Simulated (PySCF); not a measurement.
The aim was a calculation of C₅H₁₅BSi (SMILES CB(C)[Si](C)(C)C), singlet, at a GFN2-xTB geometry with CASSCF(4,5)/STO-3G (PySCF).

The PySCF input:
```python
from pyscf import gto, scf, mcscf
import numpy

mol = gto.Mole()
mol.atom = '''
    B     0.790561   -0.381288    1.037944
    C     0.526677   -1.725892    1.815018
    H     0.218439   -2.546014    1.169426
    H    -0.309847   -1.557228    2.496432
    H     1.360141   -2.067807    2.426194
    C     1.973061    0.544050    1.515210
    H     2.820471    0.369779    0.848947
    H     2.326089    0.345172    2.525612
    H     1.751728    1.606803    1.434947
    Si   -0.352330    0.158551   -0.486577
    C     0.596462    1.140432   -1.836100
    C    -1.781815    1.305858    0.093052
    C    -1.190248   -1.310171   -1.393924
    H    -0.060015    1.450439   -2.643593
    H     1.050602    2.036158   -1.423152
    H     1.392489    0.544794   -2.273625
    H    -1.397826    2.201496    0.572421
    H    -2.425257    0.803261    0.809233
    H    -2.402379    1.620577   -0.740443
    H    -1.827851   -1.875382   -0.720534
    H    -0.453320   -1.998101   -1.798599
    H    -1.808472   -0.972893   -2.220451
'''
mol.basis = 'sto-3g'
mol.charge = 0
mol.spin = 0
mol.verbose = 4
mol.build()

mf = scf.RHF(mol)
mf.kernel()
mc = mcscf.CASSCF(mf, 5, 4)
mc.fix_spin_(ss=0.0)
mc.max_cycle_macro = 1
mc.kernel()
occ = numpy.linalg.eigvalsh(mc.fcisolver.make_rdm1(mc.ci, mc.ncas, mc.nelecas))[::-1]
ss = mc.fcisolver.spin_square(mc.ci, mc.ncas, mc.nelecas)[0]
print('natural occupations', occ.round(4), ' <S^2>', round(ss, 4))
```

The log (banner, timings and long lists left out):

```
******** <class 'pyscf.mcscf.mc1step.CASSCF'> ********
CAS (2e+2e, 5o), ncore = 30, nvir = 19
max_cycle_macro = 1
max_cycle_micro = 4
conv_tol = 1e-07
conv_tol_grad = None
orbital rotation max_stepsize = 0.02
orbital rotation threshold for CI restart = 0.01
augmented hessian ah_max_cycle = 30
augmented hessian ah_conv_tol = 1e-12
augmented hessian ah_linear dependence = 1e-14
augmented hessian ah_level shift = 1e-08
augmented hessian ah_start_tol = 2.5
augmented hessian ah_start_cycle = 3
augmented hessian ah_grad_trust_region = 3
kf_trust_region = 3
kf_interval = 4
ci_response_space = 4
ci_grad_trust_region = 3
with_dep4 0
natorb = False
canonicalization = True
sorting_mo_energy = False
ao2mo_level = 2
internal_rotation = False
******** <class 'pyscf.fci.addons.SpinPenaltyFCISolver'> ********
max. cycles = 50
conv_tol = 1e-08
davidson only = True
linear dependence = 1e-12
level shift = 0.001
max iter space = 12
nroots = 1
pspace_size = 400
spin = None
CASCI E = -505.825012922047  S^2 = 0.0000000
Set conv_tol_grad to 0.000316228
macro iter   1 ( 21 JK    4 micro), CASSCF E = -505.832405350912  dE = -7.39242887e-03  S^2 = 0.0000000
               |grad[o]|=0.0092  |grad[c]|=0.0279  |ddm|=0.0247  |maxRot[o]|=0.313
1-step CASSCF not converged,   1 macro ( 21 JK   4 micro) steps
CASSCF canonicalization
Density matrix diagonal elements [1.99008033 1.98618299 0.00400717 0.0128213  0.00690821]
CASSCF energy = -505.832405350912
CASCI E = -505.832405350912  E(CI) = -3.39254259909762  S^2 = 0.0000000
natural occupations [1.9904 1.986  0.0129 0.0073 0.0035]  <S^2> 0.0
```

Problem. Why isn't this the intended calculation, and what should change?

Solution. max_cycle_macro is too small. The run doesn't converge: `1-step CASSCF not converged,   1 macro ( 21 JK   4 micro) steps`. Mend: leave the default.
```diff
 mc.fix_spin_(ss=0.0)
-mc.max_cycle_macro = 1
 mc.kernel()
```
The mended run converges to -505.84553 Eh.
